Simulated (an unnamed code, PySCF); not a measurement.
C3H8STe, singlet, at a GFN2-xTB geometry (all electrons, no relativity), with bond 13-12 at 2.4 times its length. Base run: CASSCF(4,6)/STO-3G (PySCF).

Here is a job for PySCF.
```python
from pyscf import gto, scf, mcscf
import numpy

mol = gto.Mole()
mol.atom = '''
    Te   -0.19756485    0.24824909    0.68002784
    C     0.59608139   -1.33397759   -0.63433282
    C     1.08756962   -2.47248546    0.23636913
    C     1.68946685   -0.78979588   -1.53046037
    H    -0.24299911   -1.67173259   -1.24513742
    H     1.45861636   -3.28357054   -0.38921201
    H     1.90047575   -2.14145942    0.87979822
    H     0.28870302   -2.86239096    0.86382242
    H     1.32700308    0.05151194   -2.11841369
    H     2.02740306   -1.56413018   -2.21911590
    H     2.54298441   -0.46009920   -0.94070272
    S    -1.06081074    1.59362413   -1.09267845
    H    -4.02178400    0.41489209   -1.20406003
'''
mol.basis = 'sto-3g'
mol.verbose = 4
mol.build()

mf = scf.RHF(mol)
mf.kernel()
mc = mcscf.CASSCF(mf, 6, 4)
mc.fix_spin_(ss=0.0)
mc.kernel()
occ = numpy.linalg.eigvalsh(mc.fcisolver.make_rdm1(mc.ci, mc.ncas, mc.nelecas))[::-1]
ss = mc.fcisolver.spin_square(mc.ci, mc.ncas, mc.nelecas)[0]
print('natural occupations', occ.round(4), ' <S^2>', round(ss, 4))
```

Programs used: unnamed code, PySCF; a row that names a program was run with it.

Each row names what was changed in the base input (with any setting that the change needs).

```
change                                                ΔE vs base (kcal/mol)                 natural occupations  <S^2> of the state        outcome
----------------------------------------------------  ---------------------  ----------------------------------  ------------------  -------------
base                                                                  0.000       1.96 1.12 0.88 0.04 0.00 0.00                0.00      converged
code = unnamed                                                         0.015                                   -                   -      converged
solver = newton                                                       0.000       1.96 1.12 0.88 0.04 0.00 0.00                0.00      converged
correction = SC-NEVPT2                                               -107.3       1.96 1.12 0.88 0.04 0.00 0.00                0.00      converged
active space = 4 electrons, 3 orbitals                                    -                                   -                   -  not converged
active space = 6 electrons, 7 orbitals                                -2.15  1.99 1.95 1.13 0.88 0.05 0.00 0.00                0.00      converged
conv_tol = 1e-5                                                       0.000       1.96 1.12 0.88 0.04 0.00 0.00                0.00      converged
active space = 6 electrons, 4 orbitals                                    -                                   -                   -  not converged
orbitals = fixed (CASCI)                                         (withheld)                          (withheld)                0.00      converged
active space = 6 electrons, 5 orbitals                                -1.76            1.99 1.95 1.13 0.88 0.05                0.00      converged
code = unnamed; correction = SC-NEVPT2, all electrons                 -107.3                                   -                   -      converged
```

What belongs in the gaps?


- orbitals = fixed (CASCI), ΔE vs base (kcal/mol): 28.21
- orbitals = fixed (CASCI), natural occupations: 1.99 1.15 0.85 0.01 0.00 0.00

Active orbitals are taken around the Fermi level unless the row says otherwise; CASSCF can end in different local minima, and two programs can end on different orbitals. State-averaged rows give the lowest state.
